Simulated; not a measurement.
The numbers below are computed, except where a source is named.
Species: Er4+. Configuration: [Xe] 4f10.

Code: a radial shooting solver on a logarithmic mesh with Libxc functionals. Model: non-relativistic Kohn-Sham, r2SCAN, spin-unpolarised, spherical densities, point nucleus; meta-GGA in the generalised Kohn-Sham scheme; relativity is left out, which matters for an element this heavy.

Energy parts (Ry):
| part | energy |
|---|---|
| total | -24997.0911 |
| kinetic | 24990.1743 |
| electron-nucleus | -59201.5055 |
| Hartree | 9742.6953 |
| exchange-correlation | -528.4552 |

Orbitals (lengths in bohr, moments of r in powers of bohr; <r^-3> diverges for s and p1/2; r(max) is where P^2 peaks; r(90%) holds 90 % of the orbital's charge):
| orbital | occ. | eigenvalue (Ry) | r(90%) | r(max) | <r^4> | <r^-3> |
|---|---|---|---|---|---|---|
| 1s | 2 | -3936.192 | 0.0396 | 0.01479 | 1.115e-06 | - |
| 2s | 2 | -639.7386 | 0.145 | 0.08078 | 0.0001854 | - |
| 2p | 6 | -610.4309 | 0.130 | 0.06286 | 0.0001177 | 10850 |
| 3s | 2 | -146.1629 | 0.353 | 0.2234 | 0.006681 | - |
| 3p | 6 | -132.9022 | 0.346 | 0.2112 | 0.006060 | 2265 |
| 3d | 10 | -108.2548 | 0.318 | 0.1681 | 0.004274 | 391.2 |
| 4s | 2 | -31.70092 | 0.779 | 0.5068 | 0.1605 | - |
| 4p | 6 | -26.31324 | 0.804 | 0.5103 | 0.1814 | 503.3 |
| 4d | 10 | -16.64623 | 0.870 | 0.5125 | 0.2467 | 74.32 |
| 5s | 2 | -6.73433 | 1.85 | 1.173 | 5.060 | - |
| 5p | 6 | -5.18916 | 2.04 | 1.264 | 7.490 | 73.87 |
| 4f | 10 | -4.54520 | 1.17 | 0.4938 | 0.8923 | 12.62 |
| 5d | 0 | -2.82526 | 2.68 | 1.554 | 22.06 | 7.205 |
| 6s | 0 | -2.17258 | 4.13 | 2.724 | 125.7 | - |

The highest occupied level is 4f at -61.841 eV. Summed over all electrons, <r^2> = 31.17 bohr^2, which gives a Langevin (diamagnetic) susceptibility term of -24.7 x 10^-6 cm^3/mol.

The run behind this took 0.12 s (wall time) on one thread (processor not recorded).
